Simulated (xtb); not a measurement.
xtb input (GFN1-xTB):

```bash
xtb mol.xyz --gfn 1 --opt tight --chrg 0 --uhf 0
```
mol.xyz:
```
4

Nb     0.25518213     0.01137352     0.33113971
O      1.66745752    -0.74959079    -0.27256221
O     -0.49293576    -1.09630023     1.40418347
Cl    -1.16815539     0.84122434    -1.33115871
```

Output:

```
           -------------------------------------------------
          |                Calculation Setup                |
           -------------------------------------------------

           -------------------------------------------------
          |                 G F N 1 - x T B                 |
           -------------------------------------------------

        Reference                      10.1021/acs.jctc.7b00118
      * Hamiltonian:
        H0-scaling (s, p, d)           1.850000    2.250000    2.000000
        zeta-weighting                 0.000000
      * Dispersion:
        s8                             2.400000
        a1                             0.630000
        a2                             5.000000
        s9                             0.000000
      * Repulsion:
        kExp                           1.500000
        rExp                           1.000000
      * Coulomb:
        alpha                          2.000000
        third order                    atomic
        anisotropic                    false
      * Halogen bond correction:
        rad-scale                      1.300000
        damping                        0.440000

          ...................................................
          :                      SETUP                      :
          :.................................................:
          :  # basis functions                  28          :
          :  # atomic orbitals                  26          :
          :  # shells                           10          :
          :  # electrons                        24          :
          :  # halogen bonds                     2          :
          :  max. iterations                   250          :
          :  Hamiltonian                  GFN1-xTB          :
          :  restarted?                      false          :
          :  GBSA solvation                  false          :
          :  PC potential                    false          :
          :  electronic temp.          300.0000000     K    :
          :  accuracy                    1.0000000          :
          :  -> integral cutoff          0.2500000E+02      :
          :  -> integral neglect         0.1000000E-07      :
          :  -> SCF convergence          0.1000000E-05 Eh   :
          :  -> wf. convergence          0.2000000E-04 e    :
          :  Broyden damping             0.4000000          :
          :  net charge                          0          :
          :  unpaired electrons                  0          :
          ...................................................

 iter      E             dE          RMSdq      gap      omega  full diag
   1    -15.5918069 -0.155918E+02  0.781E+00    1.88       0.0  T
   2    -15.5595407  0.322662E-01  0.669E+00    2.79       1.0  T
   3    -15.6071735 -0.476328E-01  0.382E+00    2.00       1.0  T
   4    -15.6242947 -0.171212E-01  0.829E-02    2.33       1.0  T
   5    -15.6242939  0.769030E-06  0.456E-02    2.33       1.1  T
   6    -15.6242994 -0.549544E-05  0.137E-02    2.34       3.7  T
   7    -15.6242998 -0.424638E-06  0.429E-03    2.33      11.7  T
[...]
         :::::::::::::::::::::::::::::::::::::::::::::::::::::
         :: total energy             -15.573977042373 Eh    ::
         :: gradient norm              0.000031219763 Eh/a0 ::
         :: HOMO-LUMO gap              2.227220464591 eV    ::
         ::.................................................::
         :: SCC energy               -15.649277303748 Eh    ::
         :: -> electrostatic           0.142443535207 Eh    ::
         :: repulsion energy           0.076554787776 Eh    ::
         :: dispersion energy         -0.001254526400 Eh    ::
         :: halogen bond corr.         0.000000000000 Eh    ::
         :: add. restraining           0.000000000000 Eh    ::
         :: total charge               0.000000000000 e     ::
         :::::::::::::::::::::::::::::::::::::::::::::::::::::

           -------------------------------------------------
          |                Property Printout                |
           -------------------------------------------------

    * Orbital Energies and Occupations

         #    Occupation            Energy/Eh            Energy/eV
      -------------------------------------------------------------
         1        2.0000           -0.9313746             -25.3440
         2        2.0000           -0.7327832             -19.9400
         3        2.0000           -0.7074208             -19.2499
         4        2.0000           -0.5118206             -13.9273
         5        2.0000           -0.5051967             -13.7471
         6        2.0000           -0.5041889             -13.7197
         7        2.0000           -0.4991652             -13.5830
         8        2.0000           -0.4958085             -13.4916
         9        2.0000           -0.4895825             -13.3222
        10        2.0000           -0.4819708             -13.1151
        11        2.0000           -0.4802463             -13.0682
        12        2.0000           -0.4684630             -12.7475 (HOMO)
        13                         -0.3866141             -10.5203 (LUMO)
        14                         -0.3619196              -9.8483
        15                         -0.3236524              -8.8070
        16                         -0.2543726              -6.9218
        17                         -0.2484618              -6.7610
        18                         -0.0525200              -1.4291
        19                         -0.0517318              -1.4077
        20                         -0.0448396              -1.2201
        21                         -0.0374940              -1.0203
        22                         -0.0288009              -0.7837
        23                         -0.0083102              -0.2261
       ...                                ...                  ...
        26                          0.3718845              10.1195
      -------------------------------------------------------------
                  HL-Gap            0.0818488 Eh            2.2272 eV
             Fermi-level           -0.4275386 Eh          -11.6339 eV

  Mulliken/CM5 charges         n(s)   n(p)   n(d)
     1Nb    1.57133  2.24701   0.492  0.675  2.261
     2O    -0.60784 -0.89804   1.708  4.900  0.000
     3O    -0.60784 -0.89804   1.708  4.900  0.000
     4Cl   -0.35566 -0.45094   1.858  5.506 -0.008

Wiberg/Mayer (AO) data.
largest (>0.10) Wiberg bond orders for each atom

 ---------------------------------------------------------------------------
     #   Z sym  total        # sym  WBO       # sym  WBO       # sym  WBO
 ---------------------------------------------------------------------------
Note: The following floating-point exceptions are signalling: IEEE_DENORMAL
normal termination of xtb
     1  41 Nb   5.259 --     3 O    2.116     2 O    2.116     4 Cl   1.026
     2   8 O    2.277 --     1 Nb   2.116     3 O    0.114
     3   8 O    2.277 --     1 Nb   2.116     2 O    0.114
     4  17 Cl   1.120 --     1 Nb   1.026
 ---------------------------------------------------------------------------

Topologies differ in total number of bonds
Writing topology from bond orders to xtbtopo.mol

 dipole moment from electron density (au)
     X       Y       Z
  -0.2724   1.3841  -0.0647  total (Debye):    3.589

           -------------------------------------------------
          |                Geometry Summary                 |
           -------------------------------------------------

      molecular mass/u    :      160.3581204
   center of mass at/Å    :       -0.0232283      -0.0935511      -0.0492724
  moments of inertia/u·Å² :        0.6810574E+02   0.1842789E+03   0.2500026E+03
rotational constants/cm⁻¹ :        0.2475215E+00   0.9147891E-01   0.6742982E-01

 * 3 selected distances

     #   Z          #   Z                                           value/Å
     1  41 Nb       2   8 O                                       1.6808187 (min)
     1  41 Nb       3   8 O                                       1.6808187
     1  41 Nb       4  17 Cl                                      2.2474492 (max)

 * 2 distinct bonds (by element types)

   Z      Z             #   av. dist./Å        max./Å        min./Å
   8 O   41 Nb          2     1.6808187     1.6808187     1.6808187
  17 Cl  41 Nb          1     2.2474492     2.2474492     2.2474492

optimized geometry written to: xtbopt.xyz

           -------------------------------------------------
          | TOTAL ENERGY              -15.573977042373 Eh   |
          | GRADIENT NORM               0.000031219763 Eh/α |
          | HOMO-LUMO GAP               2.227220464591 eV   |
           -------------------------------------------------

------------------------------------------------------------------------
------------------------------------------------------------------------
 total:
 SCF:
 ANC optimizer:
```
